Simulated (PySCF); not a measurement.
Atoms are numbered as in `[SiH3:1][SiH2:2][CH:3]1[CH2:4][CH2:5]1`; H(Xn) means a hydrogen on atom n. Ha(C4), Ha(C5) are cis to Si2 on the ring; Hb(C4), Hb(C5) are trans to Si2 on the ring.

Calculated, not measured (PySCF): shielding tensors at PBE0/pcSseg-1 (GIAO), geometry: GFN2-xTB. Rapidly exchanging positions averaged, a single conformation, gas phase, non-relativistic Hamiltonian.

Shifts are taken against calculated references (same method and geometry level): ¹³C, ¹H, ²⁹Si against TMS.

```tsv
atoms	nucleus	count	δ (ppm)
C3	¹³C	1	?
Si2	²⁹Si	1	-60.5
C4/C5	¹³C	2	?
Hb(C4)/Hb(C5)	¹H	2	0.74
H(Si2)	¹H	2	3.80
Ha(C4)/Ha(C5)	¹H	2	0.22
H(C3)	¹H	1	?
H(Si1)	¹H	3	3.44
Si1	²⁹Si	1	-121.0
```

Q: Estimate the values marked ?.

A: 
- C4/C5: 5.8 ppm, three-membered-ring carbon; carbons of three-membered rings are unusually shielded
- C3: -6.6 ppm, three-membered-ring carbon; carbons of three-membered rings are unusually shielded
- H(C3): -0.35 ppm, hydrogen on a three-membered-ring carbon; cyclopropane-type protons are shielded by the ring

Shifts are as computed. Against solution values, carbons near 30 ppm lie about +3 ppm off and those near 130 ppm about +5 ppm. Of 1211 compounds with measured shifts, 218 miss one by over three times the rms of a fit or turn the order of signals round; such compounds aren't used in these exercises.

Run time: the PBE0/pcSseg-1 NMR shielding run behind this (15 atoms in its input) took 14 s of wall time on one thread (processor not recorded).
